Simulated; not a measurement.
Ideal-gas functions of H₅NOSiSn, SMILES `[OH][SnH]1[NH][SiH2]1` at 298.15 K and 1 bar, from a frequency run at PBE0-D4/def2-TZVP.

Molar mass 181.84 g/mol, point group C1 (symmetry number 1), electronic degeneracy 1, moments of inertia 69.547, 254.045, 267.486 u Å². Harmonic wavenumbers (cm⁻¹, unscaled): 106, 148, 227, 295, 337, 397, 426, 515, 566, 619, 644, 758, 861, 895, 915, 1001, 1944, 2185, 2189, 3635, 3891.

Use S(trans) = R[1.5 ln M + 2.5 ln T − 1.1517]; rotational temperatures θ = 24.2544 K / I; S(rot) = R[ln(√π/σ · √(T³/θAθBθC)) + 1.5]; for each mode x = 1.438777 ν̃/T, S = R[x/(eˣ − 1) − ln(1 − e⁻ˣ)] and H = RT x/(eˣ − 1); 1 cm⁻¹ = 0.0119627 kJ/mol; R = 8.31446 J/(mol·K).

Question: By hand: the entropy, in J/(mol·K).

Answer: Translation 173.7. Rotation: θ = 0.3487, 0.0955, 0.0907 K, giving 112.4. Vibration, mode by mode: 13.98, 11.29, 7.96, 6.05, 5.13, 4.07, 3.65, 2.60, 2.14, 1.75, 1.59, 1.02, 0.68, 0.60, 0.55, 0.39, 0.01, 0.00, 0.00, 0.00, 0.00, in all 63.5. Electronic 0.0. Sum 349.6 J/(mol·K).

Question: By hand: H − E and G − E in kJ/mol, counted from the electronic energy.

Answer: Zero-point energy ½ × 22554 × 0.0119627 = 134.9; thermal vibration 11.2; translation, rotation and pV give 4 RT = 9.9. H − E = 156.0 kJ/mol, and G − E = 156.0 − 298.15 × 349.6/1000 = 51.8 kJ/mol.

Vibration gives 18 % of the entropy, 25.3 J/(mol·K) of it from the modes under 150 cm⁻¹: soft modes count most, and the harmonic formula is weakest for them. The sum counts one conformer and one mirror image; others add a mixing term.

Wall-clock times of runs on this molecule (9 atoms): PBE0-D4/def2-TZVP relaxation, 18 s; PBE0-D4/def2-TZVP vibrational analysis, 87 s. They ran on 4 threads of AMD EPYC 7B13. The hosts were shared, and the program was a development build.
